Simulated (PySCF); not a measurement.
Species: C5H7ClOS.
Structure used (GFN2-xTB), in Å, numbered top down from 1:
```xyz
15
C5H7ClOS angstrom
C     -1.950    0.573   -0.486
C     -1.419   -0.653    0.246
C      0.010   -0.447    0.729
O      0.860   -0.410   -0.424
C      2.148   -0.122   -0.206
Cl     3.050   -1.159    0.921
C      2.839    0.856   -0.730
S      3.754    1.910   -1.421
H     -2.959    0.389   -0.847
H     -1.313    0.805   -1.335
H     -1.972    1.434    0.178
H     -1.433   -1.515   -0.422
H     -2.045   -0.877    1.111
H      0.325   -1.271    1.380
H      0.101    0.496    1.283
```

Computed, not measured: PySCF, TDDFT PBE0/def2-SVPD, vertical, gas phase, core orbitals frozen in the response.

Transition dipole moments from the ground state, in atomic units and in the frame of the coordinates above (overall signs are arbitrary), for the states with f of 0.002 or more among the lowest 6:

```tsv
state	E (eV)	μx	μy	μz
S2	4.783	-0.245	-0.002	0.019
S3	4.858	-0.164	-0.060	0.009
S4	5.127	0.209	-0.158	0.109
S5	5.644	-0.242	-0.341	0.396
S6	5.680	-0.081	0.072	0.176
```

What oscillator strength does each state have?

f = (2/3) ΔE |μ|² with ΔE in hartree (27.2114 eV).

```csv
state,|μ|² (au),|μ| (D),f
S2,0.060,0.62,0.007
S3,0.031,0.45,0.004
S4,0.081,0.72,0.010
S5,0.331,1.46,0.046
S6,0.043,0.52,0.006
```

What angle do the transition dipoles of S4 and S5 make?

|cos θ| = |μa·μb| / (|μa| |μb|) = 0.28, so θ ≈ 74° (taken between 0 and 90°, since the signs are arbitrary).

How is the summed strength of these states shared among x, y and z?

(2/3) Σ ΔE μα² gives 0.025 for x, 0.020 for y and 0.028 for z, 0.073 in all.

What peak molar absorption coefficient would the strongest computed level give as a lone Gaussian band 0.3 eV wide at half height?

ε(max) = 2.175×10⁸ f / FWHM, with the width in cm⁻¹. S5: 2.175×10⁸ × 0.0458 / 2420 ≈ 4100 L mol⁻¹ cm⁻¹.

One conformer stands for the species.

Time and hardware: the TDDFT PBE0/def2-SVPD run behind this (15 atoms in its input) needed 22 s of wall time on one thread of AMD EPYC 9R45, with a peak memory of 0.95 GiB. The host was shared with other jobs.
